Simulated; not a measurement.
Task: Numerical settings for neutral moscovium, [Rn] 5f14 6d10 7s2 7p3. Method: scalar-relativistic Kohn-Sham, r2SCAN, spin-polarised, spherical densities, finite nucleus; open shells are filled with parallel spins first (spin-orbit coupling, left out, can overturn this in heavy ions); meta-GGA in the generalised Kohn-Sham scheme; Fermi nuclear charge, rms radius 6.1 fm (estimated from 0.836 A^(1/3) + 0.57 fm); computed with a radial shooting solver on a logarithmic mesh with Libxc functionals. The defaults (mesh step 0.008 in ln r, mesh end at 40 bohr or more with all orbitals vanishing there, Anderson mixing 0.5 over 9 steps, residual threshold near 1e-9 with the energy settled to 1e-9 hartree or 1e-11 of itself, here a cap of 65 iterations) give E = -50433.270 hartree and 7p at -5.137 eV in 11 iterations. Run on one thread of a shared host, so times are rough (Intel(R) Xeon(R) 6975P-C): 0.27 s of CPU time, 0.27 s wall, 11 iterations on 2440 mesh points. One setting is changed at a time: mesh step in ln r 0.012; mesh step in ln r 0.2; mesh step in ln r 0.005; mesh end (bohr) 8; mesh end (bohr) 2; residual threshold 1e-05; residual threshold 0.01; mixing 0.2; linear mixing, mixing 0.2; linear mixing, mixing 0.05; mixing history 3; iteration cap 2. Which runs fail to converge, and which converge to a wrong energy?

Result: Not converged within the cap: mesh step in ln r 0.2; linear mixing, mixing 0.05; iteration cap 2. Settled on a wrong energy, with an occupied level pushed above zero by the early mesh end: mesh end (bohr) 2 (+29.2 hartree). Apart from these: settings that end as converged yet miss the energy by more than 1 mhartree: mesh end (bohr) 8 (+0.00509 hartree).
